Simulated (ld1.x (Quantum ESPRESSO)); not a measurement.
LDA (PZ) PAW dataset for zinc (Zn), scalar-relativistic all-electron reference.

ld1.x (Quantum ESPRESSO) 7.5 input, shortened:

```
&input
   title='Zn', zed=30., rel=1, dft='PZ', iswitch=3,
   config='[Ar] 3d10 4s2 4p0'
 /
 &inputp
   pseudotype=3, lpaw=.true., tm=.true., lloc=-1, rcloc=0.90,
   nlcc=.true., rcore=1.10,
   which_augfun='PSQ', rmatch_augfun_nc=.true.
 /
6
4S  1  0   2.00   0.00  2.00  2.15  0.0
4S  1  0   0.00   0.30  2.00  2.15  0.0
3P  2  1   6.00   0.00  1.25  1.45  0.0
4P  3  1   0.00   0.00  1.25  1.45  0.0
3D  3  2  10.00   0.00  1.05  1.20  0.0
3D  3  2   0.00   1.20  1.05  1.20  0.0
 &test
   configts(1)='3p6 3d10 4s2 4p0'
 /
```

Question: Does the generator finish with these settings?

Answer: Yes, a potential is produced and its reference levels are reproduced.

Question: What does a ghost test show?

Answer: Ghost state, extra bound levels that the all-electron valence spectrum of the same l lacks: s at -1502.5 eV (p not tested). A true bound ghost makes a file unfit for plane-wave use.

Question: Is the overlap operator S = 1 + Σ q|β⟩⟨β| positive definite (Bessel basis up to 400 Ry)?

Answer: No: its lowest eigenvalue is -3.856, in the p channel, so the generalised eigenproblem breaks down once the basis is large enough.

Question: Tests: 3p6 3d10 4s1 4p0; 3p6 3d10 4s0 4p0; 3p6 3d9 4s0 4p0; 3p6 3d10 4s1.5 4p0; 3p6 3d8 4s0 4p0; 3p6 3d9 4s2 4p0; 3p6 3d9 4s2 4p1. Which has the largest error in its energy relative to the reference configuration, and how large is it?

Answer: 3p6 3d8 4s0 4p0, with -799 meV (all-electron minus pseudo) on +132.00 eV.

Its overlap operator is not positive definite in a basis up to 400 Ry (lowest eigenvalue p -3.86), so the file is unfit for use: the generalised eigenproblem breaks down once the basis is large enough, and its test numbers describe a broken file.

Timing: the calculation behind this took 2.2 s on one thread (processor not recorded).
